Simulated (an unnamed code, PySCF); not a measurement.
Species: BiCl (charge 0, triplet). 
Geometry from a B3LYP-D3(BJ)/def2-TZVP (unnamed code) optimisation:
```
Bi
Cl 1 2.4614
```
Charge 0, spin multiplicity 3.

Total electronic energies in hartree. Cores are frozen in MP2, double hybrids, RPA and coupled cluster. Open shells: UHF or UKS. Spin-orbit coupling is left out. The frozen core is the preceding noble-gas configuration, with the filled d and f shells of earlier blocks. In def2 rows, elements after Kr have scalar-relativistic effective core potentials. CBS(X,Y): correlation extrapolated as X^-3; Hartree-Fock from the larger set. The bracket is a focal-point correction in the basis named.

| level | program | energy (Eh) |
|---|---|---|
| HF-D3(BJ)/def2-TZVPD | PySCF + dftd3 | -673.14484 |
| BLYP/def2-TZVPD | PySCF | -674.84947 |
| BP86-D3(BJ)/def2-TZVPD | PySCF + dftd3 | -675.08112 |
| TPSS-D3(BJ)/def2-TZVPD | PySCF + dftd3 | -674.83609 |
| TPSSh-D3(BJ)/def2-TZVPD | PySCF + dftd3 | -674.82922 |
| MN15-D3(BJ)/def2-TZVPD | PySCF + dftd3 | -674.35754 |
| MN15/def2-TZVPD | PySCF | -674.35754 |
| B2GP-PLYP-D4/def2-TZVPD | unnamed code + dftd4 | -674.28518 |
| MP2/def2-TZVPP | unnamed code | -673.38469 |
| MP2/def2-QZVPPD | unnamed code | -673.42717 |
| RI-MP2/def2-TZVPP | unnamed code | -673.38462 |
| RI-MP2/def2-QZVPPD | unnamed code | -673.42702 |
| SCS-MP2/def2-SVP | unnamed code | -673.13606 |
| RI-MP2/CBS(def2-TZVPP,def2-QZVPP)+[CCSD(T)-MP2]/def2-QZVPP | unnamed code | -673.4831 |
| CCSD(T)/CBS(def2-TZVPPD,def2-QZVPPD) | unnamed code | -673.4822 |

Totals of different functionals don't rank their quality; only differences between species are comparable.
